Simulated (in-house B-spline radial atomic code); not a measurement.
A run on the ruthenium ion Ru³⁺ that did not converge. Method: scalar-relativistic (X2C) wB97X, spin-polarised, spherical fractional occupations, Fermi nucleus of rms radius 4.4809 fm; computed with a B-spline radial code for spherical atoms.

Command:
```bash
python run_scf.py task.json out
```
Settings (nuclear radius in fm, mass in u):
```
Z                44
configuration    [Ar] 3d10 4s2 4p5.75 4d5 4f0.25
hamiltonian      x2c
method           wb97x
spin_polarised   True
nucleus          fermi
rms_radius       4.4809
atomic_mass      101.90434
speed_of_light   137.035999084
```

First and last ten iterations of the last attempt (damped for 15 steps, keeping 80 % of the old Fock matrix, then DIIS):
```
 iter        energy (Eh)    residual
    1       -4519.342829    5.06e-01
    2       -4524.969775    3.25e-01
    3       -4526.446362    2.20e-01
    4       -4527.185949    1.50e-01
    5       -4527.549830    1.05e-01
    6       -4527.724671    7.38e-02
    7       -4527.807014    5.17e-02
    8       -4527.845605    3.63e-02
    9       -4527.863825    2.56e-02
   10       -4527.872543    1.80e-02
  111       -4527.881154    1.56e-06
  112       -4527.881154    1.73e-06
  113       -4527.881154    1.92e-06
  114       -4527.881154    1.56e-06
  115       -4527.881154    2.33e-06
  116       -4527.881154    1.60e-06
  117       -4527.881154    8.91e-07
  118       -4527.881154    9.06e-07
  119       -4527.881154    9.19e-07
  120       -4527.881154    9.37e-07
 not converged after 120 iterations
```

The smallest residual met was 7.6e-07; the threshold is about 4e-07. Over the last five steps the energy moves by less than 1e-08 hartree, but the orbitals didn't meet the threshold. Cost of the run: 31 s on 1 thread of Arm Neoverse N1, on a shared host.
